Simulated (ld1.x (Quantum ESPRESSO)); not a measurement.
PBE PAW dataset for Lr (Z = 103), fully relativistic all-electron reference.

```json
{"Element": "Lr (Z = 103)", "Generator": "ld1.x (Quantum ESPRESSO) 7.5", "Type": "PAW", "Functional": "PBE", "Relativity": "fully relativistic", "Frozen core": "[Xe] 4f14 5d10 6s2", "Valence charge": "23", "Reference configuration": "5f14 6p6 6d0 7s1 7p2", "Partial waves": "7s (bound): rcut 2.45, rcutus 3.25 bohr; 7s channel at 1.95 Ry: rcut 2.45, rcutus 3.25 bohr; 6p (bound): rcut 1.95, rcutus 2.05 bohr; 7p (bound): rcut 1.95, rcutus 2.05 bohr; 6d (bound, empty): rcut 2.60, rcutus 3.50 bohr; 6d channel at 0.95 Ry: rcut 2.60, rcutus 3.50 bohr; 5f (bound): rcut 1.50, rcutus 1.65 bohr; 5f channel at 3.6 Ry: rcut 1.50, rcutus 1.65 bohr", "Local potential": "all-electron potential smoothed inside 2.05 bohr (lloc = -2)", "Core correction": "a·sin(br)/r model core, default radius (ld1.x builds one for every PAW set, though the input has nlcc=.false.)", "Augmentation charge": "BESSEL, radius 1.45 bohr"}
```

Open shells are filled in proportion to 2j + 1 (rel_dist='average').

Poles of the logarithmic derivatives, all-electron (AE) and pseudo (PS). s: poles at 0.0, 4.1 (AE) and 0.0, 4.0 (PS) Ry. p1/2: poles at 0.7 (AE) and 0.7, 4.8 (PS) Ry. p3/2: poles at -2.2, 1.4 (AE) and -2.2, 1.4 (PS) Ry. d3/2: poles at -0.1, 2.9 (AE) and -0.1, 2.7 (PS) Ry. d5/2: poles at -0.0, 3.1 (AE) and -0.1, 2.6 (PS) Ry. f5/2: poles at -1.3, 1.9 (AE) and -1.3, 1.9 (PS) Ry. Test radius 3.80 bohr.

- Configuration tests: test run stopped at test 6 of 7 (negative rho)

The ghost test of this file was not conclusive.

Run time: the calculation behind this took 3.5 s of wall time on one thread (processor not recorded).
